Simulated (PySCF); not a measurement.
# A survey of 15N NMR shifts

PySCF calculation with coordinates at the GFN2-xTB level and shieldings: GIAO PBE0/pcSseg-1; gas phase, no relativistic terms, one averaged value for each set of equivalent atoms, single conformer.

Shieldings were converted by a linear fit to measured shifts: 15N (scatter 6.3 ppm rms vs CH3NO2, solution or neat liquid). A few per cent of atoms miss by over 2 rms, more outside the fitted compound classes.

Question: Give the 15N shifts of `C=Cc1cnc(F)[nH]1`, `FCc1ccnnc1`, `C=C(C#N)C[SiH2]COC`, `CC(C)O[SiH2]/C=C/C#N`, `C[SiH2]OC/C=C/CC#N`, `C[SiH2]CCc1ncco1`.

Answer: 
| compound | environment | δ (ppm) |
| --- | --- | --- |
| [CH2:1]=[CH:2][c:3]1[cH:4][n:5][c:6]([F:7])[nH:8]1 | N5: pyridine-type nitrogen of an azole | -153.9 |
| [CH2:1]=[CH:2][c:3]1[cH:4][n:5][c:6]([F:7])[nH:8]1 | N8: pyrrole-type ring nitrogen | -256.7 |
| [F:1][CH2:2][c:3]1[cH:4][cH:5][n:6][n:7][cH:8]1 | N7: pyridine-type ring nitrogen | 33.9 |
| [F:1][CH2:2][c:3]1[cH:4][cH:5][n:6][n:7][cH:8]1 | N6: pyridine-type ring nitrogen | 31.0 |
| C=C(C#N)C[SiH2]COC | nitrile nitrogen | -108.1 |
| CC(C)O[SiH2]/C=C/C#N | nitrile nitrogen | -98.3 |
| C[SiH2]OC/C=C/CC#N | nitrile nitrogen | -117.8 |
| C[SiH2]CCc1ncco1 | pyridine-type nitrogen of an azole | -122.3 |

Question: Match the shifts -61.4, -82.2, -114.5 ppm to `N#CC[C@@H]1CC[SiH2]OC1`, `CC/C=C/CO[SiH2]C#N`, `Cc1cc(C(F)(F)F)sn1`.

Answer: -61.4: CC/C=C/CO[SiH2]C#N (nitrile nitrogen); -82.2: Cc1cc(C(F)(F)F)sn1 (pyridine-type nitrogen of an azole); -114.5: N#CC[C@@H]1CC[SiH2]OC1 (nitrile nitrogen).

Run times: 9 timed runs behind this (PBE0/pcSseg-1 NMR shielding; inputs of 13 to 20 atoms) took 23 s to 2.5 min of wall time each (median 43 s), on one thread of various AMD EPYC, Arm Neoverse and Intel Xeon processors (where recorded). Some hosts were shared, so the times are rough.
